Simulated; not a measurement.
Po IV, 81 electrons, occupied as [Xe] 4f14 5d10 6s1 6p1 5f1 (not the ground configuration).

Calculated with a radial shooting solver on a logarithmic mesh with Libxc functionals: scalar-relativistic Kohn-Sham, PBE, spin-polarised, spherical densities, finite nucleus; open shells are filled with parallel spins first (spin-orbit coupling, left out, can overturn this in heavy ions); Fermi nuclear charge, rms radius 5.5628 fm.

Energy parts (Ry):
| part | energy |
|---|---|
| total | -44364.8595 |
| kinetic | 50462.1004 |
| electron-nucleus | -110804.5867 |
| Hartree | 16781.1176 |
| exchange-correlation | -803.4908 |

Orbitals (lengths in bohr, moments of r in powers of bohr; <r^-3> diverges for s and p1/2):
[
 {"orbital": "1s up", "occ.": "1", "eigenvalue (Ry)": "-6853.286", "<r^-3>": "-", "<r^2>": "0.0003356"},
 {"orbital": "1s down", "occ.": "1", "eigenvalue (Ry)": "-6853.282", "<r^-3>": "-", "<r^2>": "0.0003356"},
 {"orbital": "2s up", "occ.": "1", "eigenvalue (Ry)": "-1238.988", "<r^-3>": "-", "<r^2>": "0.005075"},
 {"orbital": "2s down", "occ.": "1", "eigenvalue (Ry)": "-1238.986", "<r^-3>": "-", "<r^2>": "0.005075"},
 {"orbital": "2p up", "occ.": "3", "eigenvalue (Ry)": "-1057.677", "<r^-3>": "32570", "<r^2>": "0.004359"},
 {"orbital": "2p down", "occ.": "3", "eigenvalue (Ry)": "-1057.674", "<r^-3>": "32570", "<r^2>": "0.004359"},
 {"orbital": "3s up", "occ.": "1", "eigenvalue (Ry)": "-302.5281", "<r^-3>": "-", "<r^2>": "0.03258"},
 {"orbital": "3s down", "occ.": "1", "eigenvalue (Ry)": "-302.5245", "<r^-3>": "-", "<r^2>": "0.03258"},
 {"orbital": "3p up", "occ.": "3", "eigenvalue (Ry)": "-250.8794", "<r^-3>": "7626", "<r^2>": "0.03395"},
 {"orbital": "3p down", "occ.": "3", "eigenvalue (Ry)": "-250.8757", "<r^-3>": "7626", "<r^2>": "0.03395"},
 {"orbital": "3d up", "occ.": "5", "eigenvalue (Ry)": "-199.6865", "<r^-3>": "911.3", "<r^2>": "0.02814"},
 {"orbital": "3d down", "occ.": "5", "eigenvalue (Ry)": "-199.6834", "<r^-3>": "911.3", "<r^2>": "0.02814"},
 {"orbital": "4s up", "occ.": "1", "eigenvalue (Ry)": "-72.19163", "<r^-3>": "-", "<r^2>": "0.1545"},
 {"orbital": "4s down", "occ.": "1", "eigenvalue (Ry)": "-72.18666", "<r^-3>": "-", "<r^2>": "0.1545"},
 {"orbital": "4p up", "occ.": "3", "eigenvalue (Ry)": "-55.26337", "<r^-3>": "1901", "<r^2>": "0.1775"},
 {"orbital": "4p down", "occ.": "3", "eigenvalue (Ry)": "-55.25805", "<r^-3>": "1901", "<r^2>": "0.1775"},
 {"orbital": "4d up", "occ.": "5", "eigenvalue (Ry)": "-36.12543", "<r^-3>": "202.3", "<r^2>": "0.1978"},
 {"orbital": "4d down", "occ.": "5", "eigenvalue (Ry)": "-36.11943", "<r^-3>": "202.4", "<r^2>": "0.1978"},
 {"orbital": "4f up", "occ.": "7", "eigenvalue (Ry)": "-15.11744", "<r^-3>": "42.14", "<r^2>": "0.2189"},
 {"orbital": "4f down", "occ.": "7", "eigenvalue (Ry)": "-15.11056", "<r^-3>": "42.15", "<r^2>": "0.2188"},
 {"orbital": "5s up", "occ.": "1", "eigenvalue (Ry)": "-14.99681", "<r^-3>": "-", "<r^2>": "0.7331"},
 {"orbital": "5s down", "occ.": "1", "eigenvalue (Ry)": "-14.98195", "<r^-3>": "-", "<r^2>": "0.7319"},
 {"orbital": "5p up", "occ.": "3", "eigenvalue (Ry)": "-10.17581", "<r^-3>": "375.2", "<r^2>": "0.9530"},
 {"orbital": "5p down", "occ.": "3", "eigenvalue (Ry)": "-10.15414", "<r^-3>": "376.5", "<r^2>": "0.9479"},
 {"orbital": "5d up", "occ.": "5", "eigenvalue (Ry)": "-4.79862", "<r^-3>": "27.84", "<r^2>": "1.550"},
 {"orbital": "5d down", "occ.": "5", "eigenvalue (Ry)": "-4.74285", "<r^-3>": "28.45", "<r^2>": "1.515"},
 {"orbital": "6s up", "occ.": "1", "eigenvalue (Ry)": "-3.43339", "<r^-3>": "-", "<r^2>": "4.063"},
 {"orbital": "6s down", "occ.": "0", "eigenvalue (Ry)": "-3.26170", "<r^-3>": "-", "<r^2>": "4.018"},
 {"orbital": "6p up", "occ.": "1", "eigenvalue (Ry)": "-2.40494", "<r^-3>": "53.27", "<r^2>": "5.975"},
 {"orbital": "6p down", "occ.": "0", "eigenvalue (Ry)": "-2.22004", "<r^-3>": "53.65", "<r^2>": "5.950"},
 {"orbital": "5f up", "occ.": "1", "eigenvalue (Ry)": "-1.04297", "<r^-3>": "0.7054", "<r^2>": "9.974"}
]

The highest occupied level is 5f up at -14.190 eV. The configuration is held as typed, so some empty levels lie below it. Summed over all electrons, <r^2> = 49.51 bohr^2, which gives a Langevin (diamagnetic) susceptibility term of -39.2 x 10^-6 cm^3/mol.

Run time: the calculation behind this took 0.39 s (wall time) on one thread (processor not recorded).
